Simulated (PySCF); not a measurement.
[Nd(MeCN)]3+ at several levels of theory

Computed with PySCF 2.14.0 (density fitting, no spin-orbit coupling) at the geometry relaxed with PBE0:

```xyz
7
[Nd(MeCN)]3+ (singlet in the valence; each metal's 4f electrons, 3 of them, lie in its core potential, out of spins and levels)
Nd    0.0000    0.0000   -0.5368
N     0.0000    0.0000    1.6568
C     0.0000    0.0000    2.8450
C    -0.0001    0.0000    4.2454
H    -1.0493    0.0000    4.6265
H     0.5245   -0.9086    4.6265
H     0.5245    0.9086    4.6265
```

```json
{"level": "PBE0", "basis": "Nd lcecp-1-SVP with ECP49, N def2-SVP, C def2-SVP, H def2-SVP", "state": "singlet", "HOMO (eV)": "-24.08", "gap (eV)": "5.53", "charge on Nd1 (e)": "2.35", "population of f-type functions on Nd1 (polarisation alone where 4f lies in the core)": "0.03", "dipole about the centre of mass (D)": "4.78", "largest force component (eV/Å)": "0.00"}
{"level": "wB97X", "basis": "the same", "state": "singlet", "HOMO (eV)": "-26.24", "gap (eV)": "10.14", "charge on Nd1 (e)": "2.40", "population of f-type functions on Nd1 (polarisation alone where 4f lies in the core)": "0.03", "dipole about the centre of mass (D)": "3.87", "largest force component (eV/Å)": "0.89"}
{"level": "BP86", "basis": "the same", "state": "singlet", "HOMO (eV)": "-22.99", "gap (eV)": "3.60", "charge on Nd1 (e)": "2.27", "population of f-type functions on Nd1 (polarisation alone where 4f lies in the core)": "0.03", "dipole about the centre of mass (D)": "5.64", "largest force component (eV/Å)": "1.53"}
```

In the lcecp rows the 4f levels are missing from HOMO and gap, and the state counts the valence alone.

Charges are Mulliken's, which hang on the basis. The relaxation used the grid (50, 194), these runs (75, 302) or, all-electron (x2c bases, spin-free X2C Hamiltonian), (99, 590).

Task: What does PBE0 with Nd lcecp-1-TZVP with ECP49, N def2-TZVP, C def2-TZVP, H def2-TZVP give here?

Result: state singlet, HOMO (eV) -24.03, gap (eV) 5.56, charge on Nd1 (e) 2.51, population of f-type functions on Nd1 (polarisation alone where 4f lies in the core) 0.03, dipole about the centre of mass (D) 4.85, largest force component (eV/Å) 0.73. Time: 13 s on 2 threads of Arm Neoverse V1, with other jobs on the host, from free ions and atoms.

In the first row's basis the gap widens with exact exchange: 3.6 eV for BP86 (none); 5.5 eV for PBE0 (a fixed share); 10.1 eV for wB97X (rising or full at long range).

An lcecp potential fixes the number of 4f electrons, so in runs with it no electron can move into or out of that shell.
